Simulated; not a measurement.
The cluster Ge₃C₂, relaxed as a singlet with RKS PBE-D4/def2-SVP, starting from the GFN2-xTB geometry. Force threshold 0.02 eV/Å.

The restricted singlet is unstable towards broken spin symmetry in Hartree–Fock (as tested in another run); at PBE-D4/def2-SVP this wasn't settled. Another isomer (singlet) lies 0.21 eV lower at PBE0-D4/def2-TZVP; other spin states weren't run for this one.

Start:

Cartesian coordinates in Å:
```
Ge 0.728 -1.816 0.555
Ge 1.350 0.538 0.329
Ge -0.882 1.457 0.587
C -0.860 0.405 -1.070
C -0.336 -0.583 -0.401
```

| step | energy (eV) | largest force component (eV/Å) | SCF passes |
| --- | --- | --- | --- |
| 1 | -171575.3000 | 1.305 | 23 |
| 2 | -171575.4299 | 0.432 | 23 |
| 3 | -171575.4515 | 0.243 | 23 |
| 4 (rejected) | -171575.4463 | 0.271 | 23 |
| 5 | -171575.4543 | 0.039 | 23 |
| 6 | -171575.4544 | 0.010 | 24 |

Force components are those of the run's own axes.

End:

Cartesian coordinates in Å:
```
Ge 0.691 -1.793 0.632
Ge 1.476 0.547 0.328
Ge -0.908 1.396 0.632
C -0.930 0.422 -1.112
C -0.330 -0.571 -0.480
```

By distances, no bond broke or formed. The bond that changes most is Ge2–Ge3, from 2.43 to 2.55 Å (atoms count from 1).

No frequencies were taken in this run, so the end may be a saddle point.

It took 9 s on 4 threads of Intel Xeon on a shared host.
